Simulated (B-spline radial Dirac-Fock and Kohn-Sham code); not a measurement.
# K-line shifts caused by a second vacancy in Sg

System: the Sg atom, configuration 1s2 2s2 2p6 3s2 3p6 3d10 4s2 4p6 4d10 4f14 5s2 5p6 5d10 5f14 6s2 6p6 6d3 7s2 7p1 (not the ground configuration).

Level of theory: Dirac-Fock energy differences between relaxed states, corrected for Breit and QED terms; a radial B-spline solver. Each two-hole energy is an average over J within one jj subconfiguration, not an observable level; in light atoms, where LS coupling holds, the j-resolved values are not observed lines, and for a K spectator the Kα1 hypersatellite is nearly forbidden. Correlation energy is missing from these numbers.

Lines without a spectator: Kα2 (K-L2) 132949.7 eV, Kα1 (K-L3) 140818.8 eV, Kβ3 (K-M2) 156484.2 eV, Kβ1 (K-M3) 158376.1 eV. Shifts in eV with one spectator hole (a dash: not computed, or left out as unreliable):

```
spectator hole      Kα2      Kα1      Kβ3      Kβ1
        K (1s)  +1846.0  +2179.7  +2456.2  +2537.6
    L2 (2p1/2)   +287.8   +452.0        –   +713.5
    L3 (2p3/2)   +118.3   +165.3   +358.7        –
    M2 (3p1/2)        –    +82.1   +125.2   +152.4
    M3 (3p3/2)   +21.92        –    +71.0    +78.5
    M4 (3d3/2)    +4.91    +4.82        –        –
    M5 (3d5/2)    -1.52    +5.79        –        –
```
